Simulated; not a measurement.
```yaml
crystal:
  periodic: [false, false, false]
  atoms:
    - {symbol: Hf, position_ang: [-0.000137, 0.000115, 0.000081]}
    - {symbol: O, position_ang: [0.749159, -0.628870, 1.683737]}
    - {symbol: C, position_ang: [1.307158, -1.103754, 2.865164]}
    - {symbol: H, position_ang: [0.856750, -2.078571, 3.165621]}
    - {symbol: H, position_ang: [1.148258, -0.388814, 3.705884]}
    - {symbol: H, position_ang: [2.406388, -1.260665, 2.762745]}
    - {symbol: O, position_ang: [1.322918, -0.200836, -1.414487]}
    - {symbol: C, position_ang: [2.238163, -0.349978, -2.450234]}
    - {symbol: H, position_ang: [1.950431, -1.184475, -3.131579]}
    - {symbol: H, position_ang: [3.259246, -0.572469, -2.061532]}
    - {symbol: H, position_ang: [2.309734, 0.576008, -3.067342]}
    - {symbol: O, position_ang: [-0.490046, 1.877159, 0.168497]}
    - {symbol: C, position_ang: [-0.811084, 3.221658, 0.316501]}
    - {symbol: H, position_ang: [-0.773220, 3.534538, 1.386117]}
    - {symbol: H, position_ang: [-1.838393, 3.437978, -0.059065]}
    - {symbol: H, position_ang: [-0.104446, 3.873931, -0.247958]}
    - {symbol: O, position_ang: [-1.582383, -1.047114, -0.437511]}
    - {symbol: C, position_ang: [-2.734156, -1.767969, -0.731479]}
    - {symbol: H, position_ang: [-3.068813, -2.375266, 0.141784]}
    - {symbol: H, position_ang: [-2.568864, -2.469019, -1.582618]}
    - {symbol: H, position_ang: [-3.576642, -1.093606, -1.012315]}
basis:
  gaussian: {orbitals: def2-TZVPD}
total_charge: -1
magnetization: {spin_polarized: true, initial_magnetization: 1}
hamiltonian: {xc: pbe0, dispersion: d4}
scf: {omitted_lower_state_checks: [starts]}
output: {orbitals: {seedname: orbitals}}
```

```sh
$ dft run in.yaml --threads 4 --pin off --events-out ev --progress --plain --max-ram 4787MiB
```

Does this run fit into the memory that it is given?

No. It has 459 basis functions, and the program plans for 6 GiB where 5 GiB are given.

Timing: the PBE0-D4/def2-TZVPD single point behind this (21 atoms in its input) lasted 17 s of wall time on 4 threads of Arm Neoverse N1. The host was shared, so the time is rough. The program was a development build.
